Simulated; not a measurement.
A set of 12 reactions (ligand exchange), with CCSD(T)/CBS values in kJ/mol:

```json
{"reaction": "`C#C[SiH](C)OC` + H–F → `C#C[SiH](F)OC` + CH₄", "ΔE": "-150.6"}
{"reaction": "`N[C](=O)[GeH2][Cl]` + `N[SiH](F)Cl` → `F[SiH](Cl)[NH][GeH2][Cl]` + `NC=O`", "ΔE": "-33.4"}
{"reaction": "`C[Si](C)(C)CBCl` + `O[SiH2][SiH3]` → `[SiH3][SiH2]OBCl` + `C[Si](C)(C)C`", "ΔE": "-111.4"}
{"reaction": "`B[N](C)[GeH3]` + `[SH][GaH][Cl]` → `B[S][GaH][Cl]` + `C[NH][GeH3]`", "ΔE": "71.5"}
{"reaction": "`C[SiH2]B(F)S` + HCl → `FB(S)Cl` + `C[SiH3]`", "ΔE": "-98.6"}
{"reaction": "`CC([SiH3])CCl` + `[SiH3]C1=CN1` → `[SiH3]C1=CN1[SiH3]` + `CCCCl`", "ΔE": "-36.8"}
{"reaction": "`CC(C)(C)[O][Ge][Cl]` + `CC(C)(C)O` → `CC(C)(C)[O][Ge][O]C(C)(C)C` + HCl", "ΔE": "49.1"}
{"reaction": "`CB(N)[SiH2][SiH3]` + CH₃SH → `CSB(C)N` + `[SiH3][SiH3]`", "ΔE": "-75.6"}
{"reaction": "`[CH3][SnH]([F])[SiH2]F` + `CO[SiH](O)F` → `CO[SiH](F)O[SiH2]F` + `[CH3][SnH2][F]`", "ΔE": "-115.1"}
{"reaction": "`[NH2][GeH2][CH2]O` + NH₃ → `[NH2][GeH2][NH2]` + CH₃OH", "ΔE": "-24.3"}
{"reaction": "`N[SiH]1CS1` + H₂Se → `[SeH][SiH]1CS1` + NH₃", "ΔE": "-9.9"}
{"reaction": "`[SiH3]N[SiH3]` + `OC1[SiH2]S1` → `[SiH3]OC1[SiH2]S1` + `N[SiH3]`", "ΔE": "-25.1"}
```

Computed with an electronic-structure code on PBE0-D4/def2-TZVP structures; ΔE is electronic, products minus reactants. CBS: MP2 limit from def2 TZ/QZ plus the TZ coupled-cluster correction, frozen cores. This one scheme is used for every species. DFT in def2-TZVPP. B3LYP here is the variant with VWN-RPA as its local correlation; programs differ in this. def2 core potentials past Kr. For Ga, Ge, Se, Sn outer-core shells are correlated without core-valence functions, which leaves a few kJ/mol of doubt a bond. Scalar relativity is left out up to krypton. Each species was taken in one conformer, which may not be the lowest.

**Question.** Give the mean, mean absolute and largest difference (level minus CCSD(T)/CBS, kJ/mol) for: r2SCAN-D4, ωB97X-V, B2PLYP, PBE, r2SCAN, PBE0, B3LYP, HF/def2-TZVPP, MP2/def2-TZVPP, SCS-MP2/def2-TZVPP, CCSD(T)/def2-TZVPP, HF/def2-QZVPP, MP2/def2-QZVPP, HF/CBS(def2). (Estimate.)

**Answer.** Computed: 
```csv
level,mean,mean absolute,largest
r2SCAN-D4,0.3,3.0,7.9
ωB97X-V,0.4,2.3,6.5
B2PLYP,-2.0,5.1,-10.2
PBE,6.5,7.9,25.9
r2SCAN,0.3,3.8,9.0
PBE0,4.1,5.5,15.9
B3LYP,-0.1,7.0,17.0
HF/def2-TZVPP,-9.4,15.8,-26.9
MP2/def2-TZVPP,-3.0,3.4,-10.3
SCS-MP2/def2-TZVPP,-4.3,5.2,-10.3
CCSD(T)/def2-TZVPP,-0.8,2.1,-4.9
HF/def2-QZVPP,-10.1,16.5,-28.1
MP2/def2-QZVPP,-2.8,3.1,-9.1
HF/CBS(def2),-10.2,16.5,-28.3
```

The largest T1 diagnostic in the set is 0.016, for `NC=O` (customary mark 0.02).

CCSD(T)/CBS is a level of theory with its own doubt, and the functionals carry their triple-zeta basis error, so these figures describe this set and don't rank the functionals.

Wall times of runs on species here (2 to 29 atoms): PBE0-D4/def2-TZVPP single point (46 runs), 0.15 to 7 s each on 2 to 11 threads, plus one NVIDIA H100 GPU for 7 of the runs; wB97X-V/def2-TZVPP single point (46 runs), 0.4 to 27 s each on 2 to 11 threads, plus one NVIDIA H100 GPU for 7 of the runs; PBE0-D4/def2-TZVP relaxation (46 runs), 0.65 to 95 s each on 2 to 11 threads, plus one NVIDIA H100 GPU for 9 of the runs; PBE0-D4/def2-TZVP vibrational analysis (30 runs), 1.2 s to 3.3 min each on 2 to 4 threads, plus one NVIDIA H100 GPU for 3 of the runs. They ran on various AMD EPYC, Arm Neoverse and Intel Xeon processors (where recorded). Some hosts and some GPUs were shared, so the times are rough. The program was a development build.
